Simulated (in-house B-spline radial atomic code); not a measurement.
## Ionising the americium ion Am³⁺ with different functionals

Computed with a B-spline radial code for spherical atoms: four-component Dirac-Coulomb Hamiltonian, Fermi nucleus of rms radius 5.9048 fm, spin-restricted, spherical fractional occupations for the functionals, and exact exchange of hybrids averaged over the configuration. The ionisation energy is the difference of two self-consistent energies, [Rn] 5f6 → [Rn] 5f5, without Breit or QED terms; ε is the level of the shell that loses the electron (mean over j). The electron is taken from both j subshells in proportion to 2j + 1, so the result is a j average, not the step between ground levels.

| method | rung | ΔSCF (eV) | -ε(5f) (eV) |
| --- | --- | --- | --- |
| BHandHLYP | global hybrid | 35.63 | 33.07 |
| B97-1 | global hybrid | 36.30 | 30.92 |
| B3LYP | global hybrid | ? | ? |
| wB97X | range-separated hybrid | ? | ? |

What does B3LYP give?

ΔSCF 36.34 eV, and -ε(5f) = 30.87 eV.

What does wB97X give?

ΔSCF 36.08 eV, and -ε(5f) = 33.69 eV.

Among the functionals, which spreads more, the ΔSCF values or the orbital energies?

The orbital energies: ΔSCF values span about 0.71 eV and the orbital energies 2.82 eV.

How do they compare with the NIST value?

NIST lists 36.8 eV ± 0.4 (semi-empirical, ground level to ground level). Errors run from -1.17 to -0.46 eV; B3LYP is closest (-0.46 eV), though others lie within the uncertainty of it, and part of that can be cancellation, since the calculations leave out Breit-QED terms, spin polarisation, the choice among j levels, multiplet and fine-structure energies.

Cost: 4 timed runs behind this took 4.1 to 16 s of wall time each, on one thread (processor not recorded).
